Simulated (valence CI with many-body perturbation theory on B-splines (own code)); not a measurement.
**No96+: calculated level list**

Method: configuration interaction combined with many-body perturbation theory (CI+MBPT): four valence electrons over a frozen Dirac-Fock core [He], radial functions for each j: 11 s, 11 p, 10 d, 8 f, 5 g, 2 h, with the one-electron correlation potential Σ1, the two-electron term Σ2, the three-electron term Σ3, Breit, model QED; selected CI, second order for the rest, scaled by the run's own slope (own B-spline code, finite nucleus).

No measured spectrum was set against this ion. As an estimate, large intervals hold to a few tenths of a per cent, small ones and those within an open d or f shell to about a per cent. Among the levels kept, up to 1000 cm⁻¹ of a level comes from second order outside the variational space, and about a tenth of that is noise between levels of different J, which matters for small intervals.

Levels 91 to 135 of 164, with energies above the lowest level, (2s^2 2p1/2^2) J=0. "Leading %" is the weight of the configuration and term that name the level; weights of strongly mixed levels are sums over their largest components and can fall short, so below about 35 % the name and the second component can differ from the true leading terms, or belong to a minority configuration. In the jj column 3d3/2^4 stands for four electrons in 3d with j = 3/2. Lifetimes count E1, E2, E3, M1 and M2 decay at the calculated energies, and are blank where another channel may lead or the interval is too uncertain; long ones can be off by a factor of two.

```
No.  Configuration  Term  J  E (eV)  Leading %                    Leading jj      g  Lifetime
 91      2s 2p2 4p   3P°  2   32581         38      2s 2p1/2^2 4p3/2 (100 %)  1.467   5.36 fs
 92      2s 2p2 4p   3D°  1   32585         29      2s 2p1/2^2 4p3/2 (100 %)  1.165    976 as
 93      2s 2p2 4d    3D  1   32619         49      2s 2p1/2^2 4d3/2 (100 %)  0.497   1.21 fs
 94      2s 2p2 4d    3D  2   32620         30      2s 2p1/2^2 4d3/2 (100 %)  1.070   1.16 fs
 95      2s 2p2 3p   5D°  3   32661         49  2s 2p1/2 2p3/2 3p3/2 (100 %)  1.455   7.66 fs
 96      2s 2p2 3p   3P°  1   32678         28  2s 2p1/2 2p3/2 3p3/2 (100 %)  1.546   1.07 fs
 97      2s 2p2 3p   3F°  4   32698         65   2s 2p1/2 2p3/2 3p3/2 (99 %)  1.270   15.0 fs
 98      2s 2p2 3p   3D°  2   32700         46  2s 2p1/2 2p3/2 3p3/2 (100 %)  1.332   1.16 fs
 99      2s 2p2 3p   3P°  0   32726         77  2s 2p1/2 2p3/2 3p3/2 (100 %)           706 as
100      2s 2p2 3p   3P°  2   32727         48  2s 2p1/2 2p3/2 3p3/2 (100 %)  1.381   1.16 fs
101      2s 2p2 3p   3D°  3   32744         56  2s 2p1/2 2p3/2 3p3/2 (100 %)  1.234   1.24 fs
102      2s 2p2 3p   1P°  1   32751         43  2s 2p1/2 2p3/2 3p3/2 (100 %)  1.031    627 as
103      2s 2p2 3d    5F  2   32786         43  2s 2p1/2 2p3/2 3d3/2 (100 %)  1.120    437 as
104      2s 2p2 3d    5F  3   32792         35   2s 2p1/2 2p3/2 3d3/2 (81 %)  1.161    911 as
105      2s 2p2 3d    5D  1   32795         45  2s 2p1/2 2p3/2 3d3/2 (100 %)  1.124    534 as
106      2s 2p2 3d    5D  0   32803         81  2s 2p1/2 2p3/2 3d3/2 (100 %)          1.79 fs
107      2s 2p2 4d    3D  3   32810         22       2s 2p1/2^2 4d5/2 (67 %)  1.226    836 as
108      2s 2p2 4d    3D  2   32818         26       2s 2p1/2^2 4d5/2 (97 %)  1.057    560 as
109      2s 2p2 4f   3F°  3   32828         29       2s 2p1/2^2 4f5/2 (99 %)  1.021    781 as
110      2s 2p2 3d    3G  4   32828         34  2s 2p1/2 2p3/2 3d3/2 (100 %)  1.077   2.79 fs
111      2s 2p2 4f   3F°  2   32830         47      2s 2p1/2^2 4f5/2 (100 %)  0.663    761 as
112      2s 2p2 3p   3D°  3   32839         46   2s 2p1/2 2p3/2 3p3/2 (98 %)  1.134    866 as
113      2s 2p2 3p   3D°  2   32842         37   2s 2p1/2 2p3/2 3p3/2 (99 %)  1.329    771 as
114      2s 2p2 3d    3D  3   32843         32   2s 2p1/2 2p3/2 3d3/2 (86 %)  1.212    106 as
115      2s 2p2 3d    3D  2   32850         35   2s 2p1/2 2p3/2 3d3/2 (98 %)  1.250    123 as
116      2s 2p2 3d    3P  1   32866         35  2s 2p1/2 2p3/2 3d3/2 (100 %)  1.635    119 as
117      2s 2p2 3p   1D°  2   32866         39   2s 2p1/2 2p3/2 3p3/2 (89 %)  1.070    728 as
118      2s 2p2 3p   3P°  0   32868         79  2s 2p1/2 2p3/2 3p3/2 (100 %)          2.23 fs
119      2s 2p2 3p   3P°  1   32874         32   2s 2p1/2 2p3/2 3p3/2 (99 %)  1.359    911 as
120      2s2 2p 3d   3F°  4   32876         98       2s^2 2p3/2 3d5/2 (98 %)  1.206    134 fs
121      2s 2p2 3p   3P°  1   32881         46   2s 2p1/2 2p3/2 3p3/2 (97 %)  1.144   1.55 fs
122      2s2 2p 3d   1D°  2   32897         40       2s^2 2p3/2 3d5/2 (88 %)  1.179    261 as
123      2s2 2p 3d   3D°  3   32916         57       2s^2 2p3/2 3d5/2 (81 %)  1.166    125 as
124      2s 2p2 4f   3F°  4   32916         41      2s 2p1/2^2 4f7/2 (100 %)  1.226    799 as
125      2s 2p2 4f   3G°  3   32919         18       2s 2p1/2^2 4f7/2 (84 %)  1.054    385 as
126      2s2 2p 3d   1P°  1   32941         58       2s^2 2p3/2 3d5/2 (95 %)  1.101    161 as
127      2s 2p2 3d    3F  2   32951         67  2s 2p1/2 2p3/2 3d3/2 (100 %)  0.806    695 as
128      2s 2p2 3d    3G  3   32953         49  2s 2p1/2 2p3/2 3d3/2 (100 %)  0.856   1.02 fs
129      2s 2p2 3d    3D  1   32966         36  2s 2p1/2 2p3/2 3d3/2 (100 %)  0.673    339 as
130      2s 2p2 3d    3D  1   32983         50  2s 2p1/2 2p3/2 3d3/2 (100 %)  0.859    124 as
131      2s 2p2 3d    3F  2   32985         31   2s 2p1/2 2p3/2 3d3/2 (99 %)  0.961    106 as
132      2s 2p2 3d    3P  0   32996         77  2s 2p1/2 2p3/2 3d3/2 (100 %)           101 as
133      2s 2p2 3d    5D  4   33215         44  2s 2p1/2 2p3/2 3d5/2 (100 %)  1.342   7.75 fs
134      2s 2p2 3d    3P  2   33252         28  2s 2p1/2 2p3/2 3d5/2 (100 %)  1.298    201 as
135      2s 2p2 3d    3G  5   33254         66  2s 2p1/2 2p3/2 3d5/2 (100 %)  1.211    439 fs
```

Where two levels of one J and parity lie close, their mixing, g and order are uncertain.

Time and hardware: the run behind this needed 1.7 min (wall time) on one thread of Arm Neoverse V1. The host was shared, so the time is rough.
